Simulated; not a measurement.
Reactions of CH7FSiSn, SMILES `[CH3][SnH2][SiH2]F`.

Program: an electronic-structure code. Geometries: PBE0-D4/def2-TZVP. ΔE: electronic, gas phase. CCSD(T)/CBS adds triple-zeta CCSD(T) − MP2 to the extrapolated MP2 energy (def2 sets, frozen cores). This one scheme is used for every species. DFT in def2-TZVPP. def2 core potentials past Kr. For Ga, Sn, W outer-core shells are correlated without core-valence functions, which leaves a few kJ/mol of doubt a bond. Scalar relativity is left out up to krypton. One conformer a species, not always the lowest.

| reaction | HF/CBS(def2) (kJ/mol) | MP2/CBS(def2) (kJ/mol) | r2SCAN-D4 (kJ/mol) |
| --- | --- | --- | --- |
| `[CH3][SnH2][SiH2]F` + `O[SiH2][SiH3]` → `F[SiH2]O[SiH2][SiH3]` + `[CH3][SnH3]` | -143 | -116 | -113 |
| `[CH3][SnH2][SiH2]F` + `CSSS` → `C[S][SnH2][CH3]` + `F[SiH2]SS` | -122 | -121 | -102 |
| `[CH3][SnH2][SiH2]F` + `BC(=C)S` → `BC(=C)S[SiH2]F` + `[CH3][SnH3]` | -45 | -47 | -46 |
| `[CH3][SnH2][SiH2]F` + `[OH][W]([OH])([OH])([Cl])([Cl])[Cl]` → `[CH3][SnH2][SiH2]O` + `[OH][W]([OH])([F])([Cl])([Cl])[Cl]` | 30 | 40 | 24 |
| `[CH3][SnH2][SiH2]F` + `S[SiH2][GaH2]` → `[CH3][SnH2][SiH2]S` + `F[SiH2][GaH2]` | -1 | -1 | 1 |
| `[CH3][SnH2][SiH2]F` + `BC` → `B[CH2][SnH2][CH3]` + `F[SiH3]` | 11 | -12 | 5 |

(1) Give the CCSD(T)/CBS values in the same order. (An estimate is asked.)

Largest T1 diagnostic: 0.022, for `[OH][W]([OH])([OH])([Cl])([Cl])[Cl]`.

Results:

(1) The calculation gave: -115, -114, -43, 37, -1, -5 kJ/mol.

Wall times of runs on species here (5 to 13 atoms): PBE0-D4/def2-TZVPP single point (18 runs), 0.55 to 9.5 s each on 2 to 4 threads, plus one NVIDIA H100 GPU for 2 of the runs; PBE0-D4/def2-TZVP vibrational analysis (11 runs), 7.5 s to 2.4 min each on 2 to 4 threads, plus one NVIDIA H100 GPU for one of the runs. They ran on various AMD EPYC, Arm Neoverse and Intel Xeon processors (where recorded). Some hosts and some GPUs were shared with other jobs. The program was a development build.
